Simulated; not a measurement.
Results of a calculation; reference values are marked as such.
Species: Cm52+. Configuration: [Kr] 4d8.

Code: a radial shooting solver on a logarithmic mesh with Libxc functionals. Model: non-relativistic Kohn-Sham, TPSS, spin-polarised, spherical densities, point nucleus; open shells are filled with parallel spins first (spin-orbit coupling, left out, can overturn this in heavy ions); meta-GGA in the generalised Kohn-Sham scheme; relativity is left out, which matters for an element this heavy.

Energy parts (eV):
total: -720415.55
kinetic: 720343.91
electron-nucleus: -1582933.51
Hartree: 151897.50
exchange-correlation: -9723.45

Orbitals (lengths in bohr, moments of r in powers of bohr; r(max) is where P^2 peaks):
| orbital | occ. | eigenvalue (eV) | r(max) |
|---|---|---|---|
| 1s down | 1 | -112408.7 | 0.01046 |
| 1s up | 1 | -112408.7 | 0.01046 |
| 2s up | 1 | -21817.65 | 0.05649 |
| 2s down | 1 | -21814.26 | 0.05649 |
| 2p up | 3 | -21216.24 | 0.04371 |
| 2p down | 3 | -21213.72 | 0.04371 |
| 3s up | 1 | -7440.830 | 0.1514 |
| 3s down | 1 | -7439.642 | 0.1513 |
| 3p up | 3 | -7154.931 | 0.1417 |
| 3p down | 3 | -7153.588 | 0.1417 |
| 3d up | 5 | -6629.027 | 0.1103 |
| 3d down | 5 | -6626.431 | 0.1103 |
| 4s up | 1 | -3480.568 | 0.3132 |
| 4s down | 1 | -3474.130 | 0.3133 |
| 4p up | 3 | -3347.036 | 0.3078 |
| 4p down | 3 | -3340.423 | 0.3079 |
| 4d up | 5 | -3107.678 | 0.2910 |
| 4d down | 3 | -3100.742 | 0.2911 |

The highest occupied level is 4d down at -3100.7 eV. Virial ratio -V/T = 2.00010.

Time and hardware: the calculation behind this took 0.11 s on one thread (processor not recorded).
